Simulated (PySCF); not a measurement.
C6H4FNO2: calculation and literature

Molfile (atoms numbered from 1):
```
C6H4FNO2
     RDKit          3D

 14 14  0  0  0  0  0  0  0  0999 V2000
    2.6904    1.4656    0.1664 O   0  0  0  0  0  0  0  0  0  0  0  0
    2.2950    0.3209    0.1820 N   0  0  0  0  0  0  0  0  0  0  0  0
    2.9987   -0.6593    0.2841 O   0  0  0  0  0  0  0  0  0  0  0  0
    0.8464    0.1040    0.0674 C   0  0  0  0  0  0  0  0  0  0  0  0
    0.3593   -1.1901    0.0827 C   0  0  0  0  0  0  0  0  0  0  0  0
   -1.0092   -1.3774   -0.0270 C   0  0  0  0  0  0  0  0  0  0  0  0
   -1.8642   -0.2925   -0.1483 C   0  0  0  0  0  0  0  0  0  0  0  0
   -1.3288    0.9832   -0.1579 C   0  0  0  0  0  0  0  0  0  0  0  0
   -2.1500    2.0275   -0.2736 F   0  0  0  0  0  0  0  0  0  0  0  0
    0.0269    1.2122   -0.0518 C   0  0  0  0  0  0  0  0  0  0  0  0
    1.0467   -2.0182    0.1788 H   0  0  0  0  0  0  0  0  0  0  0  0
   -1.4162   -2.3808   -0.0179 H   0  0  0  0  0  0  0  0  0  0  0  0
   -2.9359   -0.4199   -0.2354 H   0  0  0  0  0  0  0  0  0  0  0  0
    0.4374    2.2119   -0.0609 H   0  0  0  0  0  0  0  0  0  0  0  0
  1  2  2  0
  2  3  1  0
  2  4  1  0
  4  5  2  0
  5  6  1  0
  6  7  2  0
  7  8  1  0
  8  9  1  0
  8 10  2  0
 10  4  1  0
  5 11  1  0
  6 12  1  0
  7 13  1  0
 10 14  1  0
M  CHG  2   2   1   3  -1
M  END
```

The experiment to reproduce: δ 13C C8 162.6 ppm (measured; solution, CDCl3; Viesser, Ducati, Tormena, Autschbach, PCCP 2018 (ESI)).
δ 19F F9 -109.6 ppm (measured; G. Saielli, R. Bini, A. Bagno, Computational 19F NMR. 2. Organic compounds, RSC Adv. 2014, ESI (exp. from Berger-Braun-Kalinowski 1994 and Everett 1995)).
δ 13C C8 161.7 ppm (measured; solution, DMSO-d6; Viesser, Ducati, Tormena, Autschbach, PCCP 2018 (ESI)).

PySCF 2.14.0 with density-fitted response routines calculation with GIAO B97-2/pcSseg-2 shieldings and structure optimised with PBE0-D3(BJ)/def2-TZVP; non-relativistic Hamiltonian, fast rotation and ring inversion assumed for equivalent nuclei, in vacuum, a single conformation.

Problem. What does the calculation give, and how does it compare?

Solution. 
Reference values: measured (solution, CDCl3; Viesser, Ducati, Tormena, Autschbach, PCCP 2018 (ESI)).
| atoms | quantity | reference | computed | computed, scaled |
| --- | --- | --- | --- | --- |
| C8 | δ 13C | 162.6 | 172.9 | 164.8 |

Reference values: measured (G. Saielli, R. Bini, A. Bagno, Computational 19F NMR. 2. Organic compounds, RSC Adv. 2014, ESI (exp. from Berger-Braun-Kalinowski 1994 and Everett 1995)).
```json
{"atoms": "F9", "quantity": "δ 19F vs CFCl3", "reference": "-109.6", "computed": "-111.8", "computed, scaled": "-109.7"}
```

Reference values: measured (solution, DMSO-d6; Viesser, Ducati, Tormena, Autschbach, PCCP 2018 (ESI)).
```tsv
atoms	quantity	reference	computed	computed, scaled
C8	δ 13C	161.7	172.9	164.8
```

Computed shifts are σ(ref) − σ with the named reference compound (TMS for H and C) calculated as an isolated molecule at the same level. The measured values may be among those fitted. Scaled to experiment by linear calibration (H and C: mostly CDCl3 data, vs TMS): 13C (scatter 2.0 ppm rms, 2.1 ppm with the 1 outlier that the fit left out); 19F (scatter 4.8 ppm rms, 5.6 ppm with the 3 outliers that the fit left out vs CFCl3, solution or neat liquid, with a term for F on sp3 carbon). A few per cent of atoms miss by over 2 rms, more outside the fitted compound classes.

Problem. How far are the unscaled 13C shifts from the references?

Solution. Mean signed difference +10.75 ppm, mean absolute 10.75 ppm over 2 comparisons; the largest is +11.2 ppm at C8 (aromatic carbon bearing fluorine).

The B97-2/pcSseg-2 NMR shielding run behind this (14 atoms in its input) needed 99 s of wall time on 2 threads of Intel Xeon at 2.7 GHz, with a peak memory of 2.8 GiB. The host was shared with other jobs, which can slow a run.
